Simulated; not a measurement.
All-electron atom: Ba3+ in [Kr] 4d10 5s1.75 5p5.25 (fractional occupations, a model configuration). All-electron calculation, non-relativistic Kohn-Sham, PBE, spin-unpolarised, spherical densities, point nucleus; relativity is left out, which matters for an element this heavy. Program: a radial shooting solver on a logarithmic mesh with Libxc functionals.

X-ray form factor f0, the Fourier transform of the density (f0(0) = 53):

sin(theta)/lambda (1/angstrom)  f0 (electrons)
0.05                                    52.289
0.1                                     50.324
0.15                                    47.531
0.2                                     44.398
0.25                                    41.310
0.3                                     38.473
0.4                                     33.689
0.5                                     29.778
0.6                                     26.432
0.8                                     21.266
1                                       17.951
1.25                                    15.199
1.5                                     12.889
2                                        8.905

Run time: the run behind this took 0.09 s of wall time on one thread (processor not recorded).
